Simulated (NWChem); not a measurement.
|  | SMILES | formula | geometry optimised at |
|---|---|---|---|
| A | [Zn]([Cl])[O]C | CH3ClOZn | PBE0/def2-SVP |
| B | N[SiH](N)Br | SiN2H5Br | PBE0/def2-SVP |
| C | N[SiH2]N | SiN2H6 | PBE0/def2-SVP |
| D | C[O][Cd][Cl] | CH3CdClO | PBE0/def2-SVP |

Q: Rank by static isotropic polarisability, lowest first, as NWChem gives it at PBE0/def2-SVPD; def2 core potentials past Kr. Flexible species stand in one conformer each, which need not be the lowest.

A: C (45.9 bohr³), A (53.3 bohr³), D (61.6 bohr³), B (65.5 bohr³)
